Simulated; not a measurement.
Charge is removed step by step from the 6d5/2 level of Hs, starting from [Rn] 5f14 6d(3/2: 4, 5/2: 2) 7s2. All-electron calculation, Dirac Kohn-Sham, BLYP, spin-unpolarised, spherical densities, finite nucleus; Fermi nuclear charge, rms radius 5.97 fm (estimated from 0.836 A^(1/3) + 0.57 fm). Program: a radial shooting solver on a logarithmic mesh with Libxc functionals.

| removed (e) | E - E(0) (eV) | eigenvalue (eV) | E minus straight line (eV) |
|---|---|---|---|
| 0 | 0.000 | -4.027 | 0.000 |
| 0.125 | 0.566 | -5.031 | -0.467 |
| 0.25 | 1.259 | -6.062 | -0.806 |
| 0.375 | 2.082 | -7.118 | -1.015 |
| 0.5 | 3.039 | -8.199 | -1.091 |
| 0.625 | 4.133 | -9.302 | -1.030 |
| 0.75 | 5.366 | -10.428 | -0.829 |
| 0.875 | 6.741 | -11.574 | -0.487 |
| 1 | 8.260 | -12.740 | 0.000 |

Removing the whole electron costs 8.260 eV by Delta-SCF, against 4.027 eV from minus the eigenvalue at the starting occupation. Slater's transition state (half an electron removed) gives 8.199 eV. Integrating minus the eigenvalue over the occupation (Janak's theorem) gives 8.260 eV. The mean slope of the eigenvalue, de/dn, is 8.71 eV per electron. Ionisation energy of Hs in the NIST Atomic Spectra Database: 7.6 eV (semi-empirical).

Beside tabulated values, note that spin-unpolarised runs miss the spin-polarisation part of the exchange energy of open shells.

Run times: 9 timed runs behind this took 0.19 to 0.2 s of wall time each (median 0.2 s), on one thread (processor not recorded).
